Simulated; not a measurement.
Si3C6F6⁻, a cluster. The state is a doublet with charge -1. Geometry r2SCAN-D4/def2-SVP, that of the neutral singlet; atoms count from 1.

```xyz
15

F     1.767   -0.970    3.269
Si    0.364   -0.862    2.502
F    -0.780   -1.364    3.504
C     0.367   -1.809    0.951
C     0.292   -2.041   -0.256
Si    0.079   -1.730   -2.034
F     1.381   -2.145   -2.871
F    -1.167   -2.539   -2.635
C    -0.201    0.065   -2.066
C    -0.341    1.215   -1.649
Si   -0.443    2.592   -0.468
F     0.675    3.704   -0.751
F    -1.873    3.314   -0.516
C    -0.167    1.745    1.115
C     0.048    0.825    1.906
```

The highest occupied level of the charge -1 doublet lies above zero (up to 0.75 eV). By energy differences its removal costs 0.89 eV (vertical, to the charge 0 singlet, at PBE0-D4/def2-SVP); self-interaction error and the lack of diffuse functions both raise the level.

(1) Estimate the Mulliken populations from the PBE0/def2-SVP orbitals of the program.

(2) Where does the spin sit?

(3) And the Mayer bond orders between bonded heavy atoms (over 0.3)?

Results:

(1) 
```json
{"atom": "F1", "charge (e)": "-0.34", "spin (α − β)": "0.00"}
{"atom": "Si2", "charge (e)": "0.95", "spin (α − β)": "0.08"}
{"atom": "F3", "charge (e)": "-0.33", "spin (α − β)": "0.00"}
{"atom": "C4", "charge (e)": "-0.30", "spin (α − β)": "0.10"}
{"atom": "C5", "charge (e)": "-0.29", "spin (α − β)": "0.12"}
{"atom": "Si6", "charge (e)": "0.91", "spin (α − β)": "0.14"}
{"atom": "F7", "charge (e)": "-0.34", "spin (α − β)": "0.00"}
{"atom": "F8", "charge (e)": "-0.34", "spin (α − β)": "0.00"}
{"atom": "C9", "charge (e)": "-0.29", "spin (α − β)": "0.12"}
{"atom": "C10", "charge (e)": "-0.30", "spin (α − β)": "0.11"}
{"atom": "Si11", "charge (e)": "0.94", "spin (α − β)": "0.09"}
{"atom": "F12", "charge (e)": "-0.33", "spin (α − β)": "0.00"}
{"atom": "F13", "charge (e)": "-0.34", "spin (α − β)": "0.00"}
{"atom": "C14", "charge (e)": "-0.30", "spin (α − β)": "0.12"}
{"atom": "C15", "charge (e)": "-0.30", "spin (α − β)": "0.11"}
```
Mulliken values and Mayer orders depend strongly on the basis.

(2) Summed by element: F 0.01, Si 0.31, C 0.68, of 1 unpaired in all. Largest on single atoms: Si6 0.14, C5 0.12, C9 0.12.

(3) F1–Si2 1.07 (1.60 Å); Si2–F3 1.07 (1.60 Å); Si2–C4 0.99 (1.82 Å); Si2–C15 0.98 (1.82 Å); C4–C5 2.57 (1.23 Å); C5–Si6 1.00 (1.82 Å); Si6–F7 1.06 (1.60 Å); Si6–F8 1.06 (1.60 Å); Si6–C9 1.00 (1.82 Å); C9–C10 2.57 (1.23 Å); C10–Si11 0.99 (1.82 Å); Si11–F12 1.07 (1.60 Å); Si11–F13 1.07 (1.60 Å); Si11–C14 0.98 (1.82 Å); C14–C15 2.58 (1.23 Å).
